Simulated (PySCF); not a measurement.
Structure problem from calculated spectra and properties.

Formula: C2H9BS.

* 13C NMR: chemical shifts (computed TMS as zero) by class: 31.3 (2 C) ppm [GIAO KT2/pcSseg-1]
* Polarisability: 66.4 au [wB97X-D/def2-SVPD]
* Triplet: lowest triplet excitation (Tamm–Dancoff): 6.49 eV [TDA wB97X-D/def2-SVPD]
* Rotational structure: rotational constants A, B, C: 6.076, 5.644, 3.660 GHz [PBE0-D3(BJ)/def2-SVP]
* NMR, other nuclei: isotropic shieldings of nuclei other than C and H, by class: 126 (1 B), 517 (1 S) ppm [GIAO KT2/pcSseg-1]
* UV, strongest line: among the 10 lowest singlet transitions: S6 at 8.21 eV (151 nm, f = 0.161) [TDDFT wB97X-D/def2-SVPD]
* UV, first state: lowest singlet excitation: 7.08 eV (175 nm, f = 0.016) [TDDFT wB97X-D/def2-SVPD]
* 1H NMR: chemical shifts (computed TMS as zero) by class: 1.93 (6 H), 1.89 (3 H) ppm [GIAO KT2/pcSseg-1]

Electronic properties: PySCF, gas phase, density fitting. Levels stand in brackets. Isolated species at its PBE0-D3(BJ)/def2-SVP geometry, gas phase. NMR classes are plain means over equivalent atoms (diastereotopic ones count apart unless rotation or inversion swaps them), as if these changed places fast.

Task: Give a SMILES that accounts for the data.

Result: 2 carbons fall into 1 class: carbon bonded to S and 3 H (31.3 ppm, 2 C). Hydrogen classes from least to most shielded: 6 H on 2 like atoms (carbon bonded to S and 3 H) (1.93 ppm), 3 H on a boron bonded to S and 3 H (1.89 ppm, a mean of values up to 0.5 ppm apart in this geometry). The other shieldings belong to: 126 ppm, boron bonded to S and 3 H; 517 ppm, sulfur bonded to B and 2 C. The optimised geometry has point group Cs and is an asymmetric top. Structure: B(SMe2)H3 (`[H]B([H])([H])<-S(C)C`). The assignments are read from this structure; whether some other isomer fits the data as well wasn't checked.

Wall time of the runs with 13 atoms in the input: KT2/pcSseg-1 NMR shielding, 33 s; TDDFT wB97X-D/def2-SVPD, 47 s; PBE0-D3(BJ)/def2-SVP geometry optimisation, 70 s. They ran on one thread of AMD EPYC. This isn't a like-for-like benchmark. The hosts were shared with other jobs.
